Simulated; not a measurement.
Reaction (substitution at a C–C bond): `C=C(C)C(=O)Cl` + `C[N](C)[In]([OH])[O][SiH3]` → `C[O][In]([O][SiH3])[N](C)C` + `C=CC(=O)Cl`

Computed with an electronic-structure code on PBE0-D4/def2-TZVP structures; ΔE is electronic, products minus reactants. CBS: MP2 limit from def2 TZ/QZ plus the TZ coupled-cluster correction, frozen cores. Functionals use def2-TZVPP. B3LYP here is the variant with VWN-RPA as its local correlation; programs differ in this. HSE06 is defined as in plane-wave codes. def2 core potentials past Kr. For In outer-core shells are correlated without core-valence functions, which leaves a few kJ/mol of doubt a bond. Each species was taken in one conformer, which may not be the lowest.

`C=C(C)C(=O)Cl`:

Z-matrix (Å, degrees):
```
C
C 1 1.492
H 1 1.092 2 111.3
H 1 1.092 2 111.3 3 119.1
H 1 1.090 2 109.9 3 -120.5
C 2 1.488 1 120.9 3 -59.6
C 2 1.333 1 123.7 3 120.4
O 6 1.184 2 126.8 1 180.0
Cl 6 1.789 2 113.9 1 -0.0
H 7 1.083 2 120.8 1 180.0
H 7 1.084 2 120.9 1 -0.0
```

`C[N](C)[In]([OH])[O][SiH3]`:

Z-matrix (Å, degrees):
```
C
N 1 1.440
H 1 1.092 2 111.5
H 1 1.101 2 112.0 3 120.6
H 1 1.100 2 111.0 3 -119.6
C 2 1.441 1 113.7 3 179.3
In 2 1.987 1 123.1 3 -9.1
H 6 1.100 2 111.0 1 -59.8
H 6 1.092 2 111.4 1 -179.5
H 6 1.101 2 112.0 1 59.9
O 7 1.970 2 124.9 1 -176.9
O 7 1.983 2 121.5 1 6.1
H 11 0.961 7 111.1 2 -177.7
Si 12 1.623 7 138.0 2 -3.5
H 14 1.494 12 111.7 7 60.8
H 14 1.488 12 109.7 7 -179.0
H 14 1.494 12 111.7 7 -58.8
```

`C[O][In]([O][SiH3])[N](C)C`:

Cartesian coordinates in Å:
```
C 2.389 -1.777 0.932
O 0.986 -1.774 0.831
In 0.018 -0.223 0.091
O 1.105 1.307 -0.549
Si 2.660 1.765 -0.630
N -1.943 -0.083 -0.170
C -2.881 -1.064 0.310
C -2.560 1.124 -0.660
H 2.766 -1.010 1.620
H 2.699 -2.753 1.321
H 2.888 -1.633 -0.036
H 2.744 3.136 -1.202
H 3.464 0.849 -1.492
H 3.304 1.782 0.718
H -2.371 -1.964 0.660
H -3.490 -0.681 1.143
H -3.576 -1.367 -0.487
H -3.235 0.906 -1.500
H -1.809 1.833 -1.014
H -3.157 1.626 0.116
```

`C=CC(=O)Cl`:

```xyz
8

C    -0.919   -0.579   -0.700
C     0.229    0.031   -0.430
C     0.535    0.439    0.952
O    -0.140    0.290    1.913
Cl    2.126    1.238    1.073
H    -1.636   -0.780    0.088
H    -1.166   -0.889   -1.708
H     0.970    0.249   -1.188
```

```csv
level,ΔE (kJ/mol),difference from CCSD(T)/CBS
revPBE-D4,71.2,-3.5
r2SCAN-D4,72.3,-2.4
B97M-V,71.9,-2.8
B3LYP-D4,65.3,-9.4
r2SCAN0-D4,74.0,-0.7
HSE06-D4,72.9,-1.8
BHLYP-D4,65.2,-9.5
CAM-B3LYP-D4,67.1,-7.6
ωB97X-V,69.5,-5.2
ωB97M-V,73.3,-1.4
PBE,69.5,-5.2
revPBE,64.8,-9.9
HSE06,71.7,-3.0
RPA@PBE/def2-TZVPP,65.9,-8.8
CCSD(T)/def2-SVP,65.9,-8.8
SCS-MP2/def2-QZVPP,74.6,-0.1
CCSD(T)/CBS,74.7,0
```

Largest T1 diagnostic among the species: 0.015.

From BLYP to BHLYP (50 % exact exchange), in def2-TZVPP and without D4, ΔE moves by +4.9 kJ/mol. Leaving LDA and LC-ωPBE aside and taking each functional with its dispersion term where it has one, the values, not all of them listed here, spread over 13.3 kJ/mol, from BLYP-D4 to PBE-QIDH. LDA lies +11.2 kJ/mol from PBE without D4. In def2-TZVPP, CCSD(T) changes the Hartree–Fock value by +17.0 kJ/mol (the triples alone add +2.0 kJ/mol) and MP2 changes it by +25.8 kJ/mol.

CCSD(T)/CBS has its own doubt, a few kJ/mol and more with outer-core shells, so smaller differences from it don't rank the levels.

Wall times of runs on species here (8 to 20 atoms): BLYP-D4/def2-TZVPP single point (4 runs), 1.4 to 3.5 s each on 2 to 4 threads, plus one NVIDIA H100 GPU for 2 of the runs; PBE0-D4/def2-TZVPP single point (4 runs), 2 to 3.4 s each on 2 to 4 threads, plus one NVIDIA H100 GPU for 2 of the runs; BHLYP-D4/def2-TZVPP single point (4 runs), 2.1 to 6 s each on 2 to 4 threads, plus one NVIDIA H100 GPU for 2 of the runs; r2SCAN-D4/def2-TZVPP single point (4 runs), 3.3 to 5.5 s each on 2 to 4 threads, plus one NVIDIA H100 GPU for 2 of the runs; MP2/def2-QZVPP single point (4 runs), 6.5 to 26 s each on 2 to 4 threads, plus one NVIDIA H100 GPU for 2 of the runs; PBE0-D4/def2-TZVP vibrational analysis (2 runs), 75 s to 2.8 min each on 4 threads. They ran on various AMD EPYC and Arm Neoverse processors (where recorded). Some hosts and some GPUs were shared, so the times are rough. The program was a development build.
